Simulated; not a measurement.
**Nudged elastic band run: CH$_{4}$Cl$_{2}$OZr**

input.yaml

```yaml
crystal:
  periodic: [false, false, false]
  atoms:
    - { symbol: Zr, position_ang: [-0.388784, -0.742326, -0.199197] }
    - { symbol: C, position_ang: [1.127141, 0.828514, 0.041933] }
    - { symbol: O, position_ang: [-1.969156, 0.010179, 0.519307] }
    - { symbol: H, position_ang: [-2.818901, 0.300112, 0.858523] }
    - { symbol: Cl, position_ang: [-0.542909, -1.137739, -2.519019] }
    - { symbol: Cl, position_ang: [0.389444, -2.58638, 1.04804] }
    - { symbol: H, position_ang: [1.249124, 1.106914, 1.103172] }
    - { symbol: H, position_ang: [0.848312, 1.738401, -0.517509] }
    - { symbol: H, position_ang: [2.105629, 0.482525, -0.33515] }
basis:
  gaussian: { orbitals: def2-SVP }
hamiltonian:
  xc: cam_b3lyp
  dispersion: d4
neb:
  order_check: false
  images: 5
  f_tol: 0.05
  max_iterations: 60
  final_atoms:
    - { symbol: Zr, position_ang: [-0.71309446, -1.03704489, -0.32620837] }
    - { symbol: C, position_ang: [0.61606393, 1.04900102, 0.36537875] }
    - { symbol: O, position_ang: [-2.28062517, -0.73198518, 0.34755762] }
    - { symbol: H, position_ang: [-0.4046463, 1.07696097, 0.79226995] }
    - { symbol: Cl, position_ang: [-0.64628603, -0.86411251, -2.71009464] }
    - { symbol: Cl, position_ang: [0.49508, -2.75983879, 0.80875134] }
    - { symbol: H, position_ang: [1.09271267, 1.97851791, 0.69925013] }
    - { symbol: H, position_ang: [0.61734833, 1.07164115, -0.73923143] }
    - { symbol: H, position_ang: [1.22334702, 0.21706031, 0.76242666] }
  initial_path:
    images:
      - { positions_ang: [[-0.388784, -0.742326, -0.199197], [1.127141, 0.828514, 0.041933], [-1.969156, 0.010179, 0.519307], [-2.818901, 0.300112, 0.858523], [-0.542909, -1.137739, -2.519019], [0.389444, -2.58638, 1.04804], [1.249124, 1.106914, 1.103172], [0.848312, 1.738401, -0.517509], [2.105629, 0.482525, -0.33515]] }
      - { positions_ang: [[-0.3931478, -0.91632306, -0.18184574], [0.97628438, 0.96263403, 0.11016264], [-1.81190885, -0.05974822, 0.5808975], [-2.06780423, 0.42756869, 0.7684995], [-0.62704697, -1.18221773, -2.4768589], [0.15552634, -2.87957157, 0.84815596], [1.03605729, 1.46037971, 0.99696062], [0.80346124, 1.63627126, -0.62146211], [1.92847861, 0.5512069, -0.02440947]] }
      - { positions_ang: [[-0.3975116, -1.09032013, -0.16449447], [0.82542777, 1.09675407, 0.17839228], [-1.6546617, -0.12967545, 0.64248799], [-1.31670747, 0.55502537, 0.678476], [-0.71118494, -1.22669646, -2.4346988], [-0.07839133, -3.17276315, 0.64827193], [0.82299058, 1.81384542, 0.89074924], [0.75861048, 1.53414152, -0.72541523], [1.75132822, 0.6198888, 0.28633106]] }
      - { positions_ang: [[-0.4018754, -1.26431719, -0.14714321], [0.67457115, 1.2308741, 0.24662192], [-1.49741455, -0.19960267, 0.70407849], [-0.5656107, 0.68248206, 0.58845249], [-0.79532291, -1.27117519, -2.3925387], [-0.31230899, -3.46595472, 0.44838789], [0.60992387, 2.16731113, 0.78453786], [0.71375971, 1.43201178, -0.82936834], [1.57417783, 0.6885707, 0.59707159]] }
      - { positions_ang: [[-0.50561509, -1.18855976, -0.20683159], [0.65506875, 1.17024974, 0.28620753], [-1.75848476, -0.37706351, 0.5852382], [-0.5119559, 0.81397503, 0.65639165], [-0.74564395, -1.13548763, -2.49839068], [-0.04317933, -3.23058274, 0.56850904], [0.77085347, 2.10438006, 0.75610862], [0.68162259, 1.31188824, -0.7993227], [1.45723423, 0.53140057, 0.65218995]] }
      - { positions_ang: [[-0.60935477, -1.11280232, -0.26651998], [0.63556634, 1.10962538, 0.32579314], [-2.01955497, -0.55452434, 0.46639791], [-0.4583011, 0.945468, 0.7243308], [-0.69596499, -0.99980007, -2.60424266], [0.22595033, -2.99521076, 0.68863019], [0.93178307, 2.04144899, 0.72767937], [0.64948546, 1.1917647, -0.76927707], [1.34029063, 0.37423044, 0.70730831]] }
      - { positions_ang: [[-0.71309446, -1.03704489, -0.32620837], [0.61606393, 1.04900102, 0.36537875], [-2.28062517, -0.73198518, 0.34755762], [-0.4046463, 1.07696097, 0.79226995], [-0.64628603, -0.86411251, -2.71009464], [0.49508, -2.75983879, 0.80875134], [1.09271267, 1.97851791, 0.69925013], [0.61734833, 1.07164115, -0.73923143], [1.22334702, 0.21706031, 0.76242666]] }
```

Run as:

```bash
$ dft run input.yaml --threads 4 --pin off --max-ram 5120MiB --backend cpu --events-out ev --progress --plain --runs-dir out
```

Output, in part (warnings, iteration lines, the closing report on the highest movable image, with atoms numbered from 0):

```
NEB end point (image 0): max|allowed force component| = 1.869e-2 eV/Å (the criterion of neb.relax_end_points is 1.000e-2)
NEB end point (image 6): max|allowed force component| = 2.399e-2 eV/Å (the criterion of neb.relax_end_points is 1.000e-2)
NEB iter   1: max|band force component| = 8.107e1 eV/Å  barrier→ = 12.0265 eV  barrier← = 11.3796 eV  Δτ_max = 0.1952 Å  (211 SCF iters)
NEB iter   2: max|band force component| = 2.854e1 eV/Å  barrier→ = 3.5501 eV  barrier← = 2.9033 eV  Δτ_max = 0.2000 Å  (198 SCF iters)
NEB iter   3: max|band force component| = 1.515e1 eV/Å  barrier→ = 2.2790 eV  barrier← = 1.6321 eV  Δτ_max = 0.2000 Å  (187 SCF iters)
NEB iter   4: max|band force component| = 6.257e0 eV/Å  barrier→ = 2.0097 eV  barrier← = 1.3629 eV  Δτ_max = 0.2000 Å  (176 SCF iters)
NEB iter   5: max|band force component| = 2.262e0 eV/Å  barrier→ = 1.3593 eV  barrier← = 0.7125 eV  Δτ_max = 0.1992 Å  (179 SCF iters)
NEB iter   6: max|band force component| = 9.957e-1 eV/Å  barrier→ = 1.1947 eV  barrier← = 0.5478 eV  Δτ_max = 0.1982 Å  (172 SCF iters)
NEB iter   7: max|band force component| = 1.200e0 eV/Å  barrier→ = 1.1290 eV  barrier← = 0.4822 eV  CI = image 4  Δτ_max = 0.1988 Å  (173 SCF iters)
NEB iter   8: max|band force component| = 1.320e0 eV/Å  barrier→ = 1.3258 eV  barrier← = 0.6789 eV  CI = image 4  Δτ_max = 0.1959 Å  (171 SCF iters)
NEB iter   9: max|band force component| = 7.723e-1 eV/Å  barrier→ = 1.7008 eV  barrier← = 1.0539 eV  CI = image 4  Δτ_max = 0.1996 Å  (175 SCF iters)
NEB iter  10: max|band force component| = 5.264e-1 eV/Å  barrier→ = 1.7136 eV  barrier← = 1.0667 eV  CI = image 4  Δτ_max = 0.1294 Å  (168 SCF iters)
NEB iter  11: max|band force component| = 2.375e-1 eV/Å  barrier→ = 1.6860 eV  barrier← = 1.0391 eV  CI = image 4  Δτ_max = 0.1058 Å  (169 SCF iters)
NEB iter  12: max|band force component| = 2.141e-1 eV/Å  barrier→ = 1.6771 eV  barrier← = 1.0302 eV  CI = image 4  Δτ_max = 0.1979 Å  (173 SCF iters)
NEB iter  13: max|band force component| = 2.772e-1 eV/Å  barrier→ = 1.6683 eV  barrier← = 1.0215 eV  CI = image 4  Δτ_max = 0.0992 Å  (167 SCF iters)
NEB iter  14: max|band force component| = 2.112e-1 eV/Å  barrier→ = 1.6665 eV  barrier← = 1.0197 eV  CI = image 4  Δτ_max = 0.0818 Å  (171 SCF iters)
NEB iter  15: max|band force component| = 4.521e-2 eV/Å  barrier→ = 1.6662 eV  barrier← = 1.0194 eV  CI = image 4  Δτ_max = 0.0000 Å  (317 SCF iters)
Total energy: -29467.95903799 eV, -1082.9275205462 hartree
Atom 0 at    -0.540783    -1.017962    -0.339972 Å, force     0.008071     0.008800     0.000330 eV/Å
Atom 1 at     0.663097     0.929666     0.245548 Å, force    -0.027612     0.005286     0.007958 eV/Å
Atom 2 at    -1.762447    -0.084307     0.622383 Å, force    -0.006115    -0.002519     0.004963 eV/Å
Atom 3 at    -0.697420     0.643251     0.610571 Å, force     0.005749    -0.001543    -0.009110 eV/Å
Atom 4 at    -0.949479    -1.106746    -2.674761 Å, force     0.000326     0.002607     0.003940 eV/Å
Atom 5 at     0.350570    -2.928213     0.746660 Å, force    -0.001231     0.000571     0.000657 eV/Å
Atom 6 at     0.453704     1.847924     0.817910 Å, force     0.002870    -0.009517    -0.005157 eV/Å
Atom 7 at     0.953847     1.261455    -0.765570 Å, force     0.006709    -0.000719    -0.004350 eV/Å
Atom 8 at     1.528812     0.455130     0.737331 Å, force     0.011233    -0.002965     0.000770 eV/Å
Dipole moment:     0.471918     0.392163     0.030030 e Å
```

The run converged. A vibrational analysis at the climbing image gives one clearly imaginary mode, 1527i cm⁻¹: a first-order saddle point. The orbitals stay closed-shell, which can raise the energy where a bond breaks towards radicals; this wasn't checked here.

Final band (atoms are numbered from 1 in the order of the input):

```csv
image,path coordinate (Å),energy (eV),O3–H4 (Å),C2–H4 (Å)
0,0.00,0.00,0.96,4.06
1,0.96,0.03,0.96,4.02
2,1.92,0.14,0.96,3.49
3,2.88,0.55,0.97,2.43
4,3.84,1.67,1.29,1.44
5,4.61,0.76,2.12,1.12
6,5.39,0.65,2.64,1.11
```

The run took 3.8 min on 4 threads of Arm Neoverse V1 (shared host), peak memory 0.35 GiB.
